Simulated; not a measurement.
Values are calculated unless marked as measured or tabulated.
Exchange energies: the exact (Fock) value of the Kohn-Sham orbitals and density-functional approximations, as 100 (|E| - |E exact|)/|E exact|, negative where the magnitude is too small. Species: Ti4+ [Ar]; Cr [Ar] 3d5 4s1; Pd [Kr] 4d10. Code: a radial shooting solver on a logarithmic mesh with Libxc functionals. Model: non-relativistic Kohn-Sham, exchange-only B88, spin-polarised, spherical densities, point nucleus. Every spin shell is full or empty, so the densities are truly spherical. Functionals are evaluated on that one density, not self-consistently.

functional           Ti4+        Cr        Pd
exact (hartree)  -39.6650  -47.5849  -138.892
LDA                 -7.28     -6.41     -4.95
PBE                 -0.55     -0.15     -0.35
revPBE              -0.21     +0.14     -0.21
WC                  -1.44     -0.93     -0.82
AM05                -6.45     -5.72     -4.59
SOGGA               -3.29     -2.71     -2.27
G96                 +0.14     +0.54     +0.41
APBE                +0.50     +0.85     +0.41
TPSS                +0.13     +0.40     -0.18
MS2                 -0.04     +0.12     -0.50
Tao-Mo              -0.30     -0.10     -0.72
MVS                 -0.18     +0.12     +0.11

Timing: 3 timed runs behind this took 0.08 to 0.15 s of wall time each, on one thread (processor not recorded).
